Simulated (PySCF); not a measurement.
Geometry (Å), X unknown:
```
atom      x      y      z
  X1   0.03   0.06  -1.60
  N2   0.06   0.08   0.54
  C3   0.54   0.96   1.41
  C4   0.30   0.52   2.72
  C5  -0.36  -0.68   2.58
  N6  -0.48  -0.90   1.25
  H7   1.03   1.86   1.06
  H8   0.58   1.01   3.65
  H9  -0.75  -1.39   3.31
 H10  -0.91  -1.68   0.77
 C11  -0.01   0.03  -3.62
 H12  -1.04   0.04  -4.00
 H13   0.49  -0.87  -4.01
 H14   0.51   0.91  -4.03
```

Total charge 0, multiplicity 1, PBE0-D3(BJ)/def2-SVP geometry.

GIAO shieldings of the other atoms, PBE0, x2c-TZVPall-2c with free s on X and pcSseg-1 elsewhere, two-component X2C with screened spin–orbit coupling, gas phase (PySCF).

```json
{"atoms": "N2", "spin-free (ppm)": "-19.3", "with spin–orbit (ppm)": "-46.6"}
{"atoms": "N6", "spin-free (ppm)": "45.0", "with spin–orbit (ppm)": "45.6"}
{"atoms": "C3", "spin-free (ppm)": "40.6", "with spin–orbit (ppm)": "41.6"}
{"atoms": "C4", "spin-free (ppm)": "73.0", "with spin–orbit (ppm)": "72.3"}
{"atoms": "C5", "spin-free (ppm)": "53.7", "with spin–orbit (ppm)": "53.8"}
{"atoms": "C11", "spin-free (ppm)": "194.9", "with spin–orbit (ppm)": "204.4"}
{"atoms": "H7", "spin-free (ppm)": "23.51", "with spin–orbit (ppm)": "23.40"}
{"atoms": "H8", "spin-free (ppm)": "24.67", "with spin–orbit (ppm)": "24.56"}
{"atoms": "H9", "spin-free (ppm)": "23.84", "with spin–orbit (ppm)": "23.64"}
{"atoms": "H10", "spin-free (ppm)": "21.83", "with spin–orbit (ppm)": "21.72"}
{"atoms": "H12/H13/H14", "spin-free (ppm)": "31.23", "with spin–orbit (ppm)": "30.61"}
```

The difference holds spin–orbit coupling.

Q: What is X, and roughly what is its own shielding with spin–orbit coupling?

A: X is gold (Au); σ = 11387 ppm at X1. The compound is Au(pzH)Me (SMILES [CH3][Au]<-[n]1ccc[nH]1).

Of two timed runs behind this (inputs of 14 atoms), the shorter took 2 min of wall time and the longer 8.7 min, on one thread of Arm Neoverse V1. The hosts were shared with other jobs, which can slow a run.
